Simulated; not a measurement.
Results of a calculation; reference values are marked as such.
Species: Kr12+. Configuration: [Ne] 3s2 3p4 3d8 (not the ground configuration). Level of theory: non-relativistic Kohn-Sham, LDA (Slater exchange, Perdew-Wang correlation), spin-polarised, spherical densities, point nucleus; open shells are filled with parallel spins first (a radial shooting solver on a logarithmic mesh with Libxc functionals).

Local quantities along the radius. ELF = 1/(1 + alpha^2) is the electron localisation function; alpha = (tau - tau_W)/tau_unif compares the Pauli kinetic energy density with that of the uniform gas (summed over spins).

```
   r/bohr * ELF (the largest magnitude, 1, reaches the edge; | marks zero)
 0.001952 |                                                      *
 0.002461 |                                                      *
 0.003079 |                                                      *
 0.003852 |                                                      *
 0.004819 |                                                      *
 0.006029 |                                                      *
 0.007604 |                                                      *
 0.009513 |                                                      *
   0.0119 |                                                      *
  0.01489 |                                                      *
  0.01878 |                                                      *
  0.02349 |                                                     *
  0.02939 |                                                   *
  0.03677 |                                             *
    0.046 |                              *
  0.05801 |                 *
  0.07258 |                *
   0.0908 |                          *
   0.1136 |                                      *
   0.1433 |                                          *
   0.1792 |                                     *
   0.2242 |                     *
   0.2805 |              *
   0.3509 |                         *
   0.4426 |                                      *
   0.5537 |                                        *
   0.6927 |                                  *
   0.8667 |                  *
    1.093 |   *
    1.367 *
    1.711 *
```

On this mesh the ELF has minima near r = 0.065, 0.28 bohr, which separate the shells, and maxima near 0.14 (0.78), 0.55 (0.74).

Cost: the run behind this needed 0.15 s of wall time on one thread of Arm Neoverse N1. The host was shared with other jobs, which can slow a run.
